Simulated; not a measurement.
Input (wB97X/def2-TZVPD):

Input:
```yaml
crystal:
  periodic: [false, false, false]
  atoms:
    - {symbol: K, position_ang: [-0.00000000, -0.00000000, -0.73765491]}
    - {symbol: F, position_ang: [0.00000000, 0.00000000, 1.55727147]}
basis:
  gaussian:
    orbitals: def2-TZVPD
hamiltonian:
  xc: {name: wB97X}
```

Output:

```
WARN dft: RAYON_NUM_THREADS=1 ignored (pool sized by the plan → 1); use --threads N
Functional definition: wB97X
integrals: 0.04 GiB planned
547 factors; their error is unknown
integrals: 0.07 GiB planned
170 factors; integrals over basis functions are off by at most 4.4e-5 eV
mean field: 0.25 GiB planned
mean field evaluation 1: about -19039.3946 eV, gradient 5.1e1 eV
mean field evaluation 2: about -19032.8946 eV, gradient 8.7e1 eV
mean field evaluation 4: about -19043.6626 eV, gradient 1.3e0 eV
mean field evaluation 8: about -19043.7195 eV, gradient 8.3e-2 eV
mean field evaluation 16: about -19043.7195 eV, gradient 2.8e-5 eV
mean field -19043.71951223 eV, -699.8437837779 hartree, gradient 2.8e-5 eV, S^2 0.000000; 0 other end points of the search recorded, 0 dependent functions left out
reference -19043.71947945 eV, -699.8437825732 hartree; 14, 14 occupied and 62, 62 virtual orbitals, 547 factors
Total energy: -19043.71947945 eV, -699.8437825732 hartree
```
